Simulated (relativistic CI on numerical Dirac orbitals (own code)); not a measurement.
Radial parameters of Rg¹⁰⁴⁺

Calculated at this level of theory: Dirac-Coulomb-Breit CI, orbitals from a KLI potential per configuration, model QED, unscaled Slater integrals (own radial code, finite nucleus).

Slater integrals F^k, G^k are unscaled and averaged over j, outside the closed core 1s2; ζ comes from projecting the Hamiltonian with its Breit term on Σ l·s of the shell.

- 2s2.2p3: F^2(2p,2p) = 2.2455e+06, ζ(2p) = 5.753e+07 cm⁻¹; <r>(2p) = 0.03938, <r^2>(2p) = 0.001959 (bohr units).
- 2s.2p4: F^2(2p,2p) = 2.2449e+06, G^1(2s,2p) = 2.6111e+06, ζ(2p) = 5.754e+07 cm⁻¹; <r>(2s) = 0.04012, <r^2>(2s) = 0.00198, <r>(2p) = 0.03939, <r^2>(2p) = 0.00196 (bohr units).
- 2p5: ζ(2p) = 5.7551e+07 cm⁻¹; <r>(2p) = 0.03942, <r^2>(2p) = 0.001963 (bohr units).

Averages of the first 10 configurations, taken without configuration mixing, which lowers the lowest level and can move excited configurations by several eV; other configurations of the list can lie among them:

```json
{"Configuration": "2s2.2p3", "Parity": "odd", "States": "20", "Average energy above the lowest level (eV)": "10647.0"}
{"Configuration": "2s.2p4", "Parity": "even", "States": "30", "Average energy above the lowest level (eV)": "18437.8"}
{"Configuration": "2p5", "Parity": "odd", "States": "6", "Average energy above the lowest level (eV)": "26342.9"}
{"Configuration": "2s2.2p2.3s", "Parity": "even", "States": "30", "Average energy above the lowest level (eV)": "32987.6"}
{"Configuration": "2s2.2p2.3p", "Parity": "odd", "States": "90", "Average energy above the lowest level (eV)": "35272.6"}
{"Configuration": "2s2.2p2.3d", "Parity": "even", "States": "150", "Average energy above the lowest level (eV)": "36846.2"}
{"Configuration": "2p4.3s", "Parity": "even", "States": "30", "Average energy above the lowest level (eV)": "48614.9"}
{"Configuration": "2s.2p3.3s", "Parity": "odd", "States": "80", "Average energy above the lowest level (eV)": "40743.9"}
{"Configuration": "2p4.3p", "Parity": "odd", "States": "90", "Average energy above the lowest level (eV)": "50870.6"}
{"Configuration": "2p4.3d", "Parity": "even", "States": "150", "Average energy above the lowest level (eV)": "52448.7"}
```

Timing: the calculation behind this took 0.73 s of wall time on one thread (processor not recorded).
